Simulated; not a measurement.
Np I, configuration [Hg] 5f4 6p5.75 6d1 7s2 7d0.25 (fractional occupations, a model configuration).

All-electron calculation, scalar-relativistic Kohn-Sham, LDA (Slater exchange, Perdew-Wang correlation), spin-polarised, spherical densities, point nucleus; open shells are filled with parallel spins first (spin-orbit coupling, left out, can overturn this in heavy ions). Program: a radial shooting solver on a logarithmic mesh with Libxc functionals.

Energy parts (eV):
total: -782406.83
kinetic: 925538.76
electron-nucleus: -1985756.16
Hartree: 290519.92
exchange-correlation: -12709.35

Orbitals (lengths in bohr, moments of r in powers of bohr):
1s up: occ. 1; eigenvalue (eV) -119143.8; <r> 0.01342
1s down: occ. 1; eigenvalue (eV) -119143.8; <r> 0.01342
2s up: occ. 1; eigenvalue (eV) -22372.61; <r> 0.05637
2s down: occ. 1; eigenvalue (eV) -22372.57; <r> 0.05637
2p up: occ. 3; eigenvalue (eV) -18509.38; <r> 0.05270
2p down: occ. 3; eigenvalue (eV) -18509.34; <r> 0.05270
3s up: occ. 1; eigenvalue (eV) -5670.839; <r> 0.1455
3s down: occ. 1; eigenvalue (eV) -5670.458; <r> 0.1455
3p up: occ. 3; eigenvalue (eV) -4602.142; <r> 0.1500
3p down: occ. 3; eigenvalue (eV) -4601.749; <r> 0.1500
3d up: occ. 5; eigenvalue (eV) -3692.802; <r> 0.1365
3d down: occ. 5; eigenvalue (eV) -3692.480; <r> 0.1365
4s up: occ. 1; eigenvalue (eV) -1455.952; <r> 0.3147
4s down: occ. 1; eigenvalue (eV) -1455.652; <r> 0.3147
4p up: occ. 3; eigenvalue (eV) -1107.166; <r> 0.3397
4p down: occ. 3; eigenvalue (eV) -1106.887; <r> 0.3397
4d up: occ. 5; eigenvalue (eV) -762.5576; <r> 0.3522
4d down: occ. 5; eigenvalue (eV) -762.2522; <r> 0.3522
4f up: occ. 7; eigenvalue (eV) -398.9999; <r> 0.3475
4f down: occ. 7; eigenvalue (eV) -398.5798; <r> 0.3474
5s up: occ. 1; eigenvalue (eV) -328.4337; <r> 0.6526
5s down: occ. 1; eigenvalue (eV) -327.0943; <r> 0.6516
5p up: occ. 3; eigenvalue (eV) -219.8155; <r> 0.7360
5p down: occ. 3; eigenvalue (eV) -218.1152; <r> 0.7345
5d up: occ. 5; eigenvalue (eV) -107.3660; <r> 0.8627
5d down: occ. 5; eigenvalue (eV) -105.2858; <r> 0.8605
6s up: occ. 1; eigenvalue (eV) -52.9910; <r> 1.430
6s down: occ. 1; eigenvalue (eV) -50.6068; <r> 1.436
6p up: occ. 3; eigenvalue (eV) -26.6992; <r> 1.767
6p down: occ. 2.75; eigenvalue (eV) -24.6509; <r> 1.786
5f up: occ. 4; eigenvalue (eV) -7.1428; <r> 1.383
7s up: occ. 1; eigenvalue (eV) -5.8432; <r> 3.775
7s down: occ. 1; eigenvalue (eV) -5.1827; <r> 3.932
5f down: occ. 0; eigenvalue (eV) -4.8723; <r> 1.419
6d up: occ. 1; eigenvalue (eV) -4.1909; <r> 2.966
6d down: occ. 0; eigenvalue (eV) -3.1026; <r> 3.211
7p up: occ. 0; eigenvalue (eV) -2.0790; <r> 5.432
7p down: occ. 0; eigenvalue (eV) -1.8023; <r> 5.742
7d up: occ. 0.25; eigenvalue (eV) -0.2912; <r> 21.24
7d down: occ. 0; eigenvalue (eV) -0.2543; <r> 21.99
6f up: occ. 0; eigenvalue (eV) -0.1048; <r> 27.42
6f down: occ. 0; eigenvalue (eV) -0.0798; <r> 28.34

The highest occupied level is 7d up at -0.291 eV. The configuration is held as typed, so some empty levels lie below it. Summed over all electrons, <r^2> = 220.8 bohr^2, which gives a Langevin (diamagnetic) susceptibility term of -175 x 10^-6 cm^3/mol. The density falls to 0.001 e/bohr^3 at r = 5.20 bohr. Spin moment in Bohr magnetons: 5.5.

Run time: the calculation behind this needed 0.41 s (wall time) on one thread (processor not recorded).
